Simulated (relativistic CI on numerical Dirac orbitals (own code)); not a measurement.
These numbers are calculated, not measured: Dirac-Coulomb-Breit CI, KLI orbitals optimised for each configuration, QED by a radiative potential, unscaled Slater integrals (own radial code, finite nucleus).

Configuration list (outside the closed core [Ne]): 3s2 3p6, 3s2 3p5 3d, 3s 3p6 3d, 3s2 3p5 4s, 3s2 3p5 4p, 3s2 3p5 4d, 3s2 3p5 4f, 3s 3p6 4s, 3s 3p6 4p, 3p6 3d 4p, 3s 3p6 4d, 3s2 3p5 5s, 3s 3p6 4f, 3s2 3p5 5p, 3s2 3p5 5d, 3s2 3p5 5f, 3s2 3p5 5g, 3s2 3p5 6s, 3s 3p6 5s, 3s2 3p5 6p, 3s2 3p5 6d, 3s 3p6 5p, 3p6 3d2, 3p5 3d3, 3p5 3d2 4s, 3p5 3d2 4p, 3p5 3d2 4d, 3p5 3d2 4f, 3p6 3d 4s, 3p5 3d 4s2, 3p5 3d 4s 4p, 3p5 3d 4s 4d, 3p5 3d 4s 4f. Double excitations out of closed p, d and f shells are left out; levels of such configurations are missing from the list, as are those of other unlisted configurations, and high levels can miss mixing partners. These lack a partner that the ground configuration has and come out too high: 3s2 3p5 5s, 3s2 3p5 5p, 3s2 3p5 5d, 3s2 3p5 5f, 3s2 3p5 5g.

At this charge energies of transitions that change n are usually good to better than 1 %, and those within a shell (Δn = 0) to a few per cent.

Outline of the computed level scheme of Bh XC. Lowest level of each configuration: 3s2 3p6 1S_0 at 0.00 eV; 3s2 3p5 3d 3P°_0 at 387.90 eV; 3s 3p6 3d 3D_1 at 3061.88 eV; 3s2 3p5 4s 3P°_2 at 5278.99 eV; 3s2 3p5 4p 3P_1 at 5432.69 eV; 3p6 3d2 3F_2 at 6150.33 eV; 3s2 3p5 4d 3P°_0 at 6492.48 eV; 3p5 3d3 3D°_2 at 6544.51 eV; 3s2 3p5 4f 3D_1 at 6810.66 eV.

Some strong electric-dipole decays among the lowest 45 levels: 3s2 3p5 4f 3G_4 → 3s2 3p5 3d 3F°_3 (1.0e+15 s⁻¹); 3s2 3p5 4d 1P°_1 → 3s2 3p6 1S_0 (1.0e+15 s⁻¹); 3s2 3p5 4f 3D_1 → 3s2 3p5 3d 3P°_0 (5.4e+14 s⁻¹); 3s2 3p5 4f 3D_1 → 3s2 3p5 3d 3P°_1 (5.1e+14 s⁻¹); 3s2 3p5 4s 1P°_1 → 3s2 3p6 1S_0 (2.3e+14 s⁻¹); 3s 3p6 3d 3D_2 → 3s2 3p5 3d 3F°_3 (1.2e+14 s⁻¹); 3s 3p6 3d 3D_3 → 3s2 3p5 3d 3F°_4 (1.1e+14 s⁻¹); 3s2 3p5 4d 3P°_1 → 3s2 3p6 1S_0 (1.0e+14 s⁻¹).

LS names give the leading component of a level, which can be under half, so a name can repeat, a term be missing and a line seem to break the LS rules.

Time and hardware: the run behind this took 3.1 s on one thread of AMD EPYC 9R45 (Zen 5). The host was shared with other jobs.
